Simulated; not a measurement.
The gradient vanishes at this geometry of [BiF2]+.

```xyz
3

Bi     0.0000     0.0000     0.0000
F      0.0000     0.0000     2.0541
F      0.0000     0.0000    -2.0541
```
Charge +1, spin multiplicity 1.

Question: A frequency calculation with PBE/def2-TZVP with def2 ECPs, restricted follows. What does it show?

Answer: Saddle of order 2, 186i, 186i cm⁻¹. Modes (cm⁻¹): 186i, 186i, 523, 561. The lowest imaginary mode moves mainly F2, F3. Stepping along it and relaxing lowers the energy by 36.0 kcal/mol: the bonds are kept, in a shape that is bent, 96° (that point against this one: Bi–F 1.97 against 2.05 Å; sorted bond angles differing by up to 84°), and the point group is then C2v (minimum). Spin–orbit coupling is left out, which matters for heavy atoms.
